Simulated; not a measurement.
Reactions of CH$_{8}$OSi$_{2}$, SMILES `C[SiH2][SiH2]O`.

Isolated molecules relaxed with PBE0-D4/def2-TZVP; ΔE leaves out vibrations. CBS: MP2 limit from def2 TZ/QZ plus the TZ coupled-cluster correction, frozen cores. This one scheme is used for every species. Elements past krypton have def2 core potentials. For Br, I outer-core shells are correlated without core-valence functions, which leaves a few kJ/mol of doubt a bond. Scalar relativity is left out up to krypton. One conformer a species, not always the lowest.

Q: Order these by ΔE at CCSD(T)/CBS, lowest first. (Best estimate.)
A. `C[SiH2][SiH2]O` → `C[SiH3]` + `O[SiH]`
B. `C[SiH2][SiH2]O` + `O[Si](F)(Cl)Cl` → `O[SiH2]O[Si](F)(Cl)Cl` + `C[SiH3]`
C. `C[SiH2][SiH2]O` + `C[SiH](S)Cl` → `C[SiH2]S[SiH](C)Cl` + `O[SiH3]`
D. `C[SiH2][SiH2]O` + `[F][Al]([Cl])[Br]` → `C[SiH](Cl)[SiH2]O` + `[F][AlH][Br]`
E. `C[SiH2][SiH2]O` + `CCI` → `O[SiH2][SiH3]` + `CCCI`
F. `C[SiH2][SiH2]O` + `BS` → `BS[SiH2][SiH2]C` + H₂O

A: B (-143.4 kJ/mol), C (-82.0 kJ/mol), F (+19.4 kJ/mol), E (+36.0 kJ/mol), D (+49.1 kJ/mol), A (+173.0 kJ/mol).

Largest T1 diagnostic: 0.016, for `O[SiH]`.

Wall times of runs on species here: PBE0-D4/def2-TZVP vibrational analysis (12 runs), 0.8 s to 2.2 min each. They ran on 2 to 4 threads of various AMD EPYC and Arm Neoverse processors (where recorded). Some shared hosts; development build.
